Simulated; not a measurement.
Reactions of C$_{2}$H$_{11}$NSi$_{2}$, SMILES `C[SiH2]N(C)[SiH3]`.

Computed with an electronic-structure code on PBE0-D4/def2-TZVP structures; ΔE is electronic, products minus reactants. CBS: MP2 limit from def2 TZ/QZ plus the TZ coupled-cluster correction, frozen cores. This one scheme is used for every species. Double bonds are as drawn, so ΔE can hold a change between cis and trans. Functionals use def2-TZVPP. Elements past krypton have def2 core potentials. For Ge, Sn outer-core shells are correlated without core-valence functions, which leaves a few kJ/mol of doubt a bond. Scalar relativity is left out up to krypton. One conformer a species, not always the lowest. Close contacts that the SMILES don't draw, and that count in the energies: H···Si 1.62 Å in `C[SiH2]C1[SiH2][SiH2]1`.

```json
{"reaction": "`C[SiH2]N(C)[SiH3]` + `OC#C[SiH3]` → `COC#C[SiH3]` + `CN([SiH3])[SiH3]`", "MP2/CBS(def2) (eV)": "0.94", "PBE0-D4 (eV)": "0.90", "r2SCAN-D4 (eV)": "0.88", "CCSD(T)/CBS(def2) (eV)": "0.89"}
{"reaction": "`C[SiH2]N(C)[SiH3]` + `BN` → `BN[SiH2]C` + `CN[SiH3]`", "MP2/CBS(def2) (eV)": "0.18", "PBE0-D4 (eV)": "0.17", "r2SCAN-D4 (eV)": "0.16", "CCSD(T)/CBS(def2) (eV)": "0.16"}
{"reaction": "`C[SiH2]N(C)[SiH3]` + `FCS` → `C[SiH2]SCF` + `CN[SiH3]`", "MP2/CBS(def2) (eV)": "-0.03", "PBE0-D4 (eV)": "-0.09", "r2SCAN-D4 (eV)": "-0.07", "CCSD(T)/CBS(def2) (eV)": "-0.01"}
{"reaction": "`C[SiH2]N(C)[SiH3]` + `Cc1ccno1` → `Cc1cc(C)on1` + `C[SiH2]N[SiH3]`", "MP2/CBS(def2) (eV)": "-0.65", "PBE0-D4 (eV)": "-0.65", "r2SCAN-D4 (eV)": "-0.66", "CCSD(T)/CBS(def2) (eV)": "-0.64"}
{"reaction": "`C[SiH2]N(C)[SiH3]` + `N/C=C/[SiH3]` → `CN([SiH3])[SiH3]` + `C/C(N)=C\\[SiH3]`", "MP2/CBS(def2) (eV)": "0.36", "PBE0-D4 (eV)": "0.36", "r2SCAN-D4 (eV)": "0.37", "CCSD(T)/CBS(def2) (eV)": "0.36"}
{"reaction": "`C[SiH2]N(C)[SiH3]` + `S[Si]Cl` → `CS[Si]Cl` + `CN([SiH3])[SiH3]`", "MP2/CBS(def2) (eV)": "0.62", "PBE0-D4 (eV)": "0.61", "r2SCAN-D4 (eV)": "0.62", "CCSD(T)/CBS(def2) (eV)": "0.62"}
{"reaction": "`C[SiH2]N(C)[SiH3]` + `S[SiH2]BCl` → `CS[SiH2]BCl` + `C[SiH2]N[SiH3]`", "MP2/CBS(def2) (eV)": "-0.33", "PBE0-D4 (eV)": "-0.29", "r2SCAN-D4 (eV)": "-0.30", "CCSD(T)/CBS(def2) (eV)": "-0.30"}
{"reaction": "`C[SiH2]N(C)[SiH3]` + `[GeH3][CH]1[SiH2][SiH2]1` → `C[SiH2]C1[SiH2][SiH2]1` + `C[N]([SiH3])[GeH3]`", "MP2/CBS(def2) (eV)": "0.83", "PBE0-D4 (eV)": "0.75", "r2SCAN-D4 (eV)": "0.81", "CCSD(T)/CBS(def2) (eV)": "0.78"}
{"reaction": "`C[SiH2]N(C)[SiH3]` + `[NH2][SnH3]` → `C[SiH2][NH][SnH3]` + `CN[SiH3]`", "MP2/CBS(def2) (eV)": "-0.05", "PBE0-D4 (eV)": "-0.03", "r2SCAN-D4 (eV)": "-0.03", "CCSD(T)/CBS(def2) (eV)": "-0.05"}
{"reaction": "`C[SiH2]N(C)[SiH3]` + `S[SiH2]Cl` → `C[SiH2]S[SiH2]Cl` + `CN[SiH3]`", "MP2/CBS(def2) (eV)": "-0.11", "PBE0-D4 (eV)": "-0.15", "r2SCAN-D4 (eV)": "-0.11", "CCSD(T)/CBS(def2) (eV)": "-0.07"}
```

Largest T1 diagnostic: 0.015, for `Cc1ccno1`.

Wall times of runs on species here (4 to 16 atoms): PBE0-D4/def2-TZVPP single point (25 runs), 0.35 to 20 s each on 2 to 4 threads, plus one NVIDIA H100 GPU for 3 of the runs; r2SCAN-D4/def2-TZVPP single point (25 runs), 0.65 to 14 s each on 2 to 4 threads, plus one NVIDIA H100 GPU for 3 of the runs; PBE0-D4/def2-TZVP relaxation (25 runs), 2.1 s to 3 min each on 2 to 4 threads, plus one NVIDIA H100 GPU for 3 of the runs; CCSD(T)/def2-TZVPP single point (25 runs), 1.2 s to 8.2 min each on 2 to 4 threads, plus one NVIDIA H100 GPU for 5 of the runs; PBE0-D4/def2-TZVP vibrational analysis (19 runs), 4.3 s to 9.5 min each on 2 to 4 threads, plus one NVIDIA H100 GPU for 2 of the runs. They ran on various AMD EPYC, Arm Neoverse and Intel Xeon processors (where recorded). Some hosts and some GPUs were shared with other jobs. The program was a development build.
